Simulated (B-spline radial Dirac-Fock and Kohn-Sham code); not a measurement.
Ionisation cross sections of Ag⁺ by electron impact

System: silver as Ag⁺, [Kr] 4d10.

Level of theory: the relativistic binary-encounter-Bethe (RBEB) model with Dirac-Fock orbital kinetic energies; direct ionisation only; a B-spline atomic structure program. For shells bound by less than 100 eV the term U + B of the denominator is divided by n when n is 3 or more, and by 2 for n = 1, 2 in singly charged ions. Excitation-autoionisation and multiple ionisation are left out; it is a semi-empirical estimate, least reliable for totals near the maximum.

Orbital inputs (open shells are filled statistically over j, and the NIST value is set on the highest orbital of the configuration average):

| subshell | N | B (eV) | source of B | U (eV) |
| --- | --- | --- | --- | --- |
| 1s | 2 | 25672.6 | Dirac-Fock −ε | 32236.6 |
| 2s | 2 | 3871.8 | Dirac-Fock −ε | 6856.0 |
| 2p1/2 | 2 | 3587.1 | Dirac-Fock −ε | 6802.0 |
| 2p3/2 | 4 | 3410.9 | Dirac-Fock −ε | 6172.3 |
| 3s | 2 | 753.1 | Dirac-Fock −ε | 1907.9 |
| 3p1/2 | 2 | 638.6 | Dirac-Fock −ε | 1831.3 |
| 3p3/2 | 4 | 606.5 | Dirac-Fock −ε | 1698.5 |
| 3d3/2 | 4 | 405.8 | Dirac-Fock −ε | 1561.8 |
| 3d5/2 | 6 | 399.4 | Dirac-Fock −ε | 1529.3 |
| 4s | 2 | 124.3 | Dirac-Fock −ε | 444.0 |
| 4p1/2 | 2 | 86.43 | Dirac-Fock −ε | 384.7 |
| 4p3/2 | 4 | 81.08 | Dirac-Fock −ε | 357.0 |
| 4d3/2 | 4 | 22.15 | NIST ionisation energy + computed splitting | 214.3 |
| 4d5/2 | 6 | 21.48 | NIST ionisation energy | 207.1 |

Inner-shell cross sections in barn (the model is not trusted for the total of d- and f-block atoms):

```tsv
T (eV)	K	L1	L2	L3	M4	M5
500	–	–	–	–	34000	57300
1000	–	–	–	–	154000	242000
2000	–	–	–	–	210000	326000
3000	–	–	–	–	209000	323000
5000	–	351	527	1380	184000	283000
10000	–	1220	1460	3360	133000	204000
15000	–	1440	1670	3760	105000	160000
20000	–	1480	1690	3760	86900	133000
30000	4.96	1410	1590	3480	66100	101000
50000	23.2	1200	1340	2920	46500	71200
100000	37.6	902	998	2150	29500	45100
200000	41.5	680	747	1600	20100	30700
300000	42.1	597	655	1400	16900	25900
1e+06	47.2	518	566	1200	13500	20600
```
